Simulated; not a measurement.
The numbers below are computed, except where a source is named.
Problem. Spin polarisation of the 5p3 shell in I2+. Start: [Kr] 4d10 5s2 5p(up 1.5, down 1.5); electrons of 5p are moved from spin down to spin up, other shells keep equal spins. Code: a radial shooting solver on a logarithmic mesh with Libxc functionals. Model: non-relativistic Kohn-Sham, PBE, spin-polarised, spherical densities, point nucleus. Estimate the energy gained and the exchange splitting at a moment of 3 Bohr magnetons.

Solution. At moment 3 the spin-polarisation energy is -1.922 eV and the 5p exchange splitting 2.578 eV, that is 0.859 eV per Bohr magneton; E = -I m^2/4 would give I = 0.854 eV.

Timing: of two timed runs behind this, the shorter took 0.25 s of wall time and the longer 0.26 s, on one thread (processor not recorded).
